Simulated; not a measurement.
All-electron atom: Ir4+ in [Xe] 4f14 5d5 (the NIST ground configuration).

All-electron calculation, Dirac Kohn-Sham, Wu-Cohen GGA, spin-unpolarised, spherical densities, finite nucleus; open shells fill j = l - 1/2 first; Fermi nuclear charge, rms radius 5.4032 fm. Program: a radial shooting solver on a logarithmic mesh with Libxc functionals.

Energy parts (hartree):
| part | energy |
|---|---|
| total | -17849.7224 |
| kinetic | 20329.2527 |
| electron-nucleus | -44665.6132 |
| Hartree | 6832.8296 |
| exchange-correlation | -346.1915 |

Orbitals (lengths in bohr, moments of r in powers of bohr):
| orbital | occ. | eigenvalue (hartree) | <r> | small-component weight |
|---|---|---|---|---|
| 1s1/2 | 2 | -2793.814 | 0.01744 | 8.50e-02 |
| 2s1/2 | 2 | -489.8189 | 0.07298 | 1.94e-02 |
| 2p1/2 | 2 | -469.4740 | 0.06017 | 1.95e-02 |
| 2p3/2 | 4 | -409.6601 | 0.06848 | 1.74e-02 |
| 3s1/2 | 2 | -115.8698 | 0.1900 | 6.44e-03 |
| 3p1/2 | 2 | -106.7132 | 0.1801 | 6.39e-03 |
| 3p3/2 | 4 | -93.61741 | 0.1954 | 5.79e-03 |
| 3d3/2 | 4 | -78.25355 | 0.1705 | 5.68e-03 |
| 3d5/2 | 6 | -75.42312 | 0.1752 | 5.52e-03 |
| 4s1/2 | 2 | -26.06222 | 0.4233 | 2.16e-03 |
| 4p1/2 | 2 | -22.19195 | 0.4266 | 2.07e-03 |
| 4p3/2 | 4 | -19.09249 | 0.4604 | 1.84e-03 |
| 4d3/2 | 4 | -12.73068 | 0.4719 | 1.64e-03 |
| 4d5/2 | 6 | -12.15530 | 0.4832 | 1.58e-03 |
| 4f5/2 | 6 | -4.06257 | 0.5304 | 1.20e-03 |
| 4f7/2 | 8 | -3.94770 | 0.5380 | 1.17e-03 |
| 5s1/2 | 2 | -5.29193 | 0.9734 | 5.26e-04 |
| 5p1/2 | 2 | -4.06434 | 1.053 | 4.48e-04 |
| 5p3/2 | 4 | -3.55030 | 1.144 | 3.85e-04 |
| 5d3/2 | 4 | -1.87881 | 1.462 | 2.34e-04 |
| 5d5/2 | 1 | -1.82059 | 1.500 | 2.23e-04 |

The highest occupied level is 5d5/2 at -49.541 eV. Summed over all electrons, <r^2> = 32.98 bohr^2, which gives a Langevin (diamagnetic) susceptibility term of -26.1 x 10^-6 cm^3/mol. The electron density at the nucleus is 1.819e+06 e/bohr^3. For comparison, the ionisation energy in NIST's Atomic Spectra Database is 57 eV (theoretical). In exact Kohn-Sham theory the highest level is minus the ionisation energy, but local and semilocal functionals leave it too shallow, through self-interaction and a potential that decays too fast; potentials with the right tail come closer.

Beside tabulated values, note that spin-unpolarised runs miss the spin-polarisation part of the exchange energy of open shells.

Time and hardware: the calculation behind this took 0.17 s (wall time) on one thread (processor not recorded).
